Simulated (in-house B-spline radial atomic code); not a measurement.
## RPA and G0W0 on r2SCAN0: the francium ion Fr⁴⁺

Configuration [Xe] 4f14 5d10 6s2 6p3, highest spin, mean-field start r2SCAN0. Computed with an all-electron radial atomic-structure program (B-spline basis): all electrons, scalar-relativistic (spin-free one-electron X2C), finite nucleus, each spin shell either full or empty, empty states to l = 9 with an (l + 1/2)⁻⁴ tail; G0W0 by contour deformation at full frequency.

Without the two-electron picture change, the correlation of inner shells comes somewhat too large for so heavy an element.

Spin-orbit coupling, left out, splits p levels strongly here.

Command:
```bash
python run_gw.py task.json out
```
Settings (radii: box in bohr, nucleus in fm):
```
Z                        87
electrons                83
configuration            [Xe] 4f14 5d10 6s2 6p3
hamiltonian              x2c
method                   r2scan0
lmax                     9
rms_radius               5.6951
spin_polarised           True
box_radius               11.96
intervals                67
```

Cost of the run: 14 s on 1 thread of Arm Neoverse N1 (shared host).

Energies (hartree):

```tsv
term	value
mean-field total	-24261.31642
Hartree-Fock functional on these orbitals	-24255.10589
direct second order	-8.2858
second-order exchange	2.0523
SOSEX correction	1.9486
```

(1) What is the RPA correlation energy, and what remains with SOSEX?

Quasi-particle levels (eV):

```tsv
level	occupied	mean field	Σx - vxc	Σc	QP weight	G0W0
6p up	yes	-50.60	-3.25	?	?	?
6s down	yes	-65.44	-2.04	-2.66	0.959	-70.14
6p down	no	-43.78	4.98	-2.46	0.958	-41.27
```

G0W0 = mean field + (Σx - vxc) + Σc, with Σc (partial-wave tail included) taken at the quasi-particle energy. Only the outer levels were computed. Levels of low weight are left out.

(2) Where does G0W0 put 6p up?

Answers

(1) RPA gives -7.3786 hartree (-2.42 eV per electron); RPA + SOSEX gives -5.43, and the second-order doubles -6.2335 hartree (no singles). SOSEX takes back 26 % of the RPA value.

(2) At -54.62 eV, with Σc = -0.77 eV and a quasi-particle weight of 0.959. The tabulated removal energy is 50 ± 1.9 eV (NIST, tabulated theory); the calculation leaves out spin-orbit coupling, Breit and QED terms, and what these don't explain is the method's own error.
